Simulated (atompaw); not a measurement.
# P (Z = 15): PAW (atompaw) pseudisation with PBE, scalar-relativistic reference atom.

P (Z = 15), PAW, made with atompaw 4.2.0.5 (PBE, scalar-relativistic). Core [Ne], reference 3s2 3p3. Waves: 3s (bound): rc 1.80 bohr; 3s channel at 3.1 Ry: rc 1.80 bohr; 3p (bound): rc 1.40 bohr; 3p channel at 0.3 Ry: rc 1.40 bohr. Local part: ultrasoft scheme with l = 2 at 0 Ry, radius 1.80 bohr. Core correction: smooth core density matched at 1.15 bohr. Augmentation charge: gaussian compensation charge, radius 1.65 bohr; PAW radius 1.80 bohr; waves and projectors: custom polynom2 7 10 vanderbiltortho.

All-electron outer shells of the reference configuration (PBE, scalar-relativistic, ld1.x):

```
shell  level (eV)  outermost node (bohr)  outermost maximum (bohr)
   2s     -173.99                   0.14                      0.42
   2p     -124.49                      –                      0.36
   3s      -13.97                   0.65                      1.58
   3p       -5.51                   0.64                      1.83
```

Estimate the cutoffs (Ry, on a coarse ladder) from which the occupation-weighted sum of valence levels, in a spherical-Bessel basis at the reference potential, stays within 10 and 1 mRy of its value at 400 Ry.

10 Ry and 21 Ry.

What does a ghost test show?

No extra level below or beside the all-electron valence levels (s, p, d, f tested).

Is the overlap operator S = 1 + Σ q|β⟩⟨β| positive definite (Bessel basis up to 400 Ry)?

Yes: its lowest eigenvalue is 0.13 (s channel).

Timing: the atompaw run behind this needed 2.1 s of wall time on one thread (processor not recorded).
